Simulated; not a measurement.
Ionisation ladder of polonium, from Po33+ to Po45+. Each ion is in the ground configuration listed by NIST, and IE = E(next ion) - E(this ion). Method: Dirac Kohn-Sham, PBEsol, spin-unpolarised, spherical densities, point nucleus; open shells are shared between the two j in proportion to 2j + 1; computed with a radial shooting solver on a logarithmic mesh with Libxc functionals.

Po33+: configuration [Kr] 4d10 4f5; E (hartree) -21670.7443; IE, Delta-SCF (eV) 1294.6; -e(HOMO) (eV) 1260.4; HOMO 4f7/2; <r> HOMO (bohr) 0.363; IE, NIST (eV) 1320; kind theory; error (eV) -25.4
Po34+: configuration [Kr] 4d10 4f4; E (hartree) -21623.1670; IE, Delta-SCF (eV) 1356.7; -e(HOMO) (eV) 1321.7; HOMO 4f7/2; <r> HOMO (bohr) 0.359; IE, NIST (eV) 1380; kind theory; error (eV) -23.3
Po35+: configuration [Kr] 4d10 4f3; E (hartree) -21573.3107; IE, Delta-SCF (eV) 1419.7; -e(HOMO) (eV) 1384.2; HOMO 4f7/2; <r> HOMO (bohr) 0.355; IE, NIST (eV) 1440; kind theory; error (eV) -20.3
Po36+: configuration [Kr] 4d10 4f2; E (hartree) -21521.1368; IE, Delta-SCF (eV) 1483.8; -e(HOMO) (eV) 1447.6; HOMO 4f7/2; <r> HOMO (bohr) 0.351; IE, NIST (eV) 1510; kind theory; error (eV) -26.2
Po37+: configuration [Kr] 4d10 4f1; E (hartree) -21466.6072; IE, Delta-SCF (eV) 1549.0; -e(HOMO) (eV) 1512.2; HOMO 4f7/2; <r> HOMO (bohr) 0.347; IE, NIST (eV) 1570; kind theory; error (eV) -21.0
Po38+: configuration [Kr] 4d10; E (hartree) -21409.6841; IE, Delta-SCF (eV) 1879.3; -e(HOMO) (eV) 1834.7; HOMO 4d5/2; <r> HOMO (bohr) 0.369; IE, NIST (eV) 1865; kind theory; error (eV) +14.3
Po39+: configuration [Kr] 4d9; E (hartree) -21340.6228; IE, Delta-SCF (eV) 1941.6; -e(HOMO) (eV) 1896.5; HOMO 4d5/2; <r> HOMO (bohr) 0.366; IE, NIST (eV) 1923; kind theory; error (eV) +18.6
Po40+: configuration [Kr] 4d8; E (hartree) -21269.2716; IE, Delta-SCF (eV) 2004.5; -e(HOMO) (eV) 1958.8; HOMO 4d5/2; <r> HOMO (bohr) 0.364; IE, NIST (eV) 1986; kind theory; error (eV) +18.5
Po41+: configuration [Kr] 4d7; E (hartree) -21195.6087; IE, Delta-SCF (eV) 2068.0; -e(HOMO) (eV) 2021.8; HOMO 4d5/2; <r> HOMO (bohr) 0.361; IE, NIST (eV) 2052; kind theory; error (eV) +16.0
Po42+: configuration [Kr] 4d6; E (hartree) -21119.6125; IE, Delta-SCF (eV) 2132.0; -e(HOMO) (eV) 2085.4; HOMO 4d5/2; <r> HOMO (bohr) 0.359; IE, NIST (eV) 2115; kind theory; error (eV) +17.0
Po43+: configuration [Kr] 4d5; E (hartree) -21041.2618; IE, Delta-SCF (eV) 2196.7; -e(HOMO) (eV) 2149.5; HOMO 4d5/2; <r> HOMO (bohr) 0.356; IE, NIST (eV) 2177; kind theory; error (eV) +19.7
Po44+: configuration [Kr] 4d4; E (hartree) -20960.5357; IE, Delta-SCF (eV) 2261.9; -e(HOMO) (eV) 2214.2; HOMO 4d5/2; <r> HOMO (bohr) 0.354; IE, NIST (eV) 2281; kind theory; error (eV) -19.1
Po45+: configuration [Kr] 4d3; E (hartree) -20877.4138; IE, Delta-SCF (eV) 2327.6; -e(HOMO) (eV) 2279.4; HOMO 4d5/2; <r> HOMO (bohr) 0.352; IE, NIST (eV) 2345; kind theory; error (eV) -17.4

Reference values: NIST Atomic Spectra Database (exp. = measured, semi-emp. = semi-empirical, theory = theoretical value adopted there). The ionisation energy per charge of the ion left behind rises most, in proportion, at Po38+ ([Kr] 4d10), from 40.762 to 48.186 eV. Spin polarisation and multiplet splitting are left out, so open shells lie too high by an amount that depends on their filling. Sharing an open shell by 2j + 1 raises it above the true ground level by a part of the spin-orbit splitting, which enters the differences from NIST.

Beside tabulated values, note that spin-unpolarised runs miss the spin-polarisation part of the exchange energy of open shells.

Cost: 14 timed runs behind this needed 0.14 to 5 s of wall time each (median 0.15 s), on one thread (processor not recorded).
